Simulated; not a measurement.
Gas-phase electronic energies from the program, PBE0-D4/def2-TZVP geometries. CCSD(T)/CBS is the MP2 limit (def2-TZVPP, def2-QZVPP) plus CCSD(T) − MP2 in def2-TZVPP, frozen cores. DFT in def2-TZVPP. B3LYP here is the variant with VWN-RPA as its local correlation; programs differ in this. One conformer a species, not always the lowest.

Consider the substitution at a C–N bond: `C[SiH2]NCF` + `N[SiH2]F` → `FCN[SiH2]F` + `C[SiH2]N`.

```
             level  ΔE (kJ/mol)  difference from CCSD(T)/CBS
            PBE-D4          8.0                          0.4
         r2SCAN-D4          8.4                          0.8
           PBE0-D4          7.6                          0.0
          B3LYP-D4          8.0                          0.4
           ωB97X-V          8.0                          0.4
           ωB97M-V          7.9                          0.3
            B2PLYP          7.0                         -0.6
               PBE          6.9                         -0.7
            r2SCAN          8.0                          0.4
              PBE0          6.6                         -1.0
             B3LYP          6.3                         -1.3
     HF/def2-TZVPP          4.9                         -2.7
    MP2/def2-TZVPP          7.9                          0.3
SCS-MP2/def2-TZVPP          7.2                         -0.4
   CCSD/def2-TZVPP          7.1                         -0.5
CCSD(T)/def2-TZVPP          7.5                         -0.1
     HF/def2-QZVPP          4.6                         -3.0
    MP2/def2-QZVPP          7.8                          0.2
SCS-MP2/def2-QZVPP          7.1                         -0.5
      HF/CBS(def2)          4.6                         -3.0
     MP2/CBS(def2)          8.0                          0.4
    CCSD/CBS(def2)          7.2                         -0.4
       CCSD(T)/CBS          7.6                            0
```

Largest T1 diagnostic among the species: 0.011.

CCSD(T)/CBS has its own doubt, a few kJ/mol and more with outer-core shells, so smaller differences from it don't rank the levels.

Wall-clock times of runs on species here (7 to 13 atoms): PBE-D4/def2-TZVPP single point (4 runs), 1.7 to 3.1 s each; B3LYP-D4/def2-TZVPP single point (4 runs), 2.4 to 6 s each; wB97X-V/def2-TZVPP single point (4 runs), 4.6 to 9.5 s each; wB97M-V/def2-TZVPP single point (4 runs), 6.5 to 14 s each; PBE0-D4/def2-TZVP relaxation (4 runs), 12 to 48 s each; CCSD(T)/def2-TZVPP single point (4 runs), 21 s to 4.9 min each. They ran on 2 to 4 threads of AMD EPYC 7B13 or Arm Neoverse V1 (where recorded). Some hosts were shared with other jobs. The program was a development build.
